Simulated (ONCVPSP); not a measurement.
astatine (At): excitation energies, all-electron against ONCV

* Element: At (Z = 85)
* Generator: ONCVPSP 4.0.1
* Type: optimised norm-conserving Vanderbilt (ONCV)
* Functional: PBEsol
* Relativity: non-relativistic
* Frozen core: [Xe] 4f14
* Valence charge: 17
* Reference configuration: 5d10 6s2 6p5
* Partial waves: 6s: rc 2.10 bohr, ncon 3, nbas 7, qcut 3 1/bohr, 1 projector; 6p: rc 2.30 bohr, ncon 4, nbas 8, qcut 2.9 1/bohr, 2 projectors, debl 1.3 Ha; 5d: rc 1.10 bohr, ncon 3, nbas 7, qcut 8 1/bohr, 2 projectors, debl 2.4 Ha
* Local potential: polynomial inside 0.95 bohr (lpopt 5, dvloc0 1 Ha)
* Core correction: Teter function, fcfact 4, rcfact 1.35

Energies are relative to the spin-unpolarised reference configuration 5d10 6s2 6p5; without spin polarisation the order of configurations can differ from experiment.

Question: Give the all-electron excitation energy and the error of the potential for: 5d10 6s2 6p4; 5d10 6s2 6p3; 5d10 6s2 6p2; 5d9 6s2 6p6.

Answer:

```json
{"valence configuration": "5d10 6s2 6p4", "charge": "+1", "ΔE all-electron (eV)": "10.579", "error AE − PS (meV)": "-0.8"}
{"valence configuration": "5d10 6s2 6p3", "charge": "+2", "ΔE all-electron (eV)": "29.215", "error AE − PS (meV)": "-4.3"}
{"valence configuration": "5d10 6s2 6p2", "charge": "+3", "ΔE all-electron (eV)": "56.564", "error AE − PS (meV)": "-13"}
{"valence configuration": "5d9 6s2 6p6", "charge": "0", "ΔE all-electron (eV)": "39.804", "error AE − PS (meV)": "-271"}
```

Note: ghosts flagged at negative energy: s at -476.3 eV, s at -45.6 eV, p at -184.2 eV; no localised positive-energy state flagged. A true bound ghost makes a file unfit for plane-wave use.

Run time: the ONCVPSP run behind this took 5.6 s (wall time) on one thread (processor not recorded).
